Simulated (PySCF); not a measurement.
All values below come from r2SCAN-D4/def2-TZVP (PySCF 2.14.0). All species are isolated molecules in the gas phase. One relaxed conformer stands for a flexible species; it need not be the lowest. Excitations are Tamm–Dancoff values on a coarser integration grid. The basis has no diffuse functions, so Rydberg states are missing or too high.

Reference species (SMILES): `[SiH2]1[SiH2][Si]([SiH2]1)=[SiH2]` (neutral, multiplicity 1).

```yaml
LUMO: -3.15 eV
S1 excitation (TDA): 3.71 eV
brightest of the four lowest singlets (TDA): 3.71 eV
T1 excitation (TDA): 1.46 eV
```

Changed species: `[SiH3][SiH2][Si]1=[SiH][SiH2]1` (Si–Si–Si–Si torsion 94°).

What does the change do to the LUMO, S1 excitation (TDA), brightest of the four lowest singlets (TDA) and T1 excitation (TDA)?

the LUMO goes up by 0.48 eV, to -2.67 eV; the S1 excitation (TDA) falls by 0.16 eV, to 3.55 eV; the brightest of the four lowest singlets (TDA) decreases by 0.16 eV, to 3.55 eV; the T1 excitation (TDA) increases by 0.42 eV, to 1.88 eV.
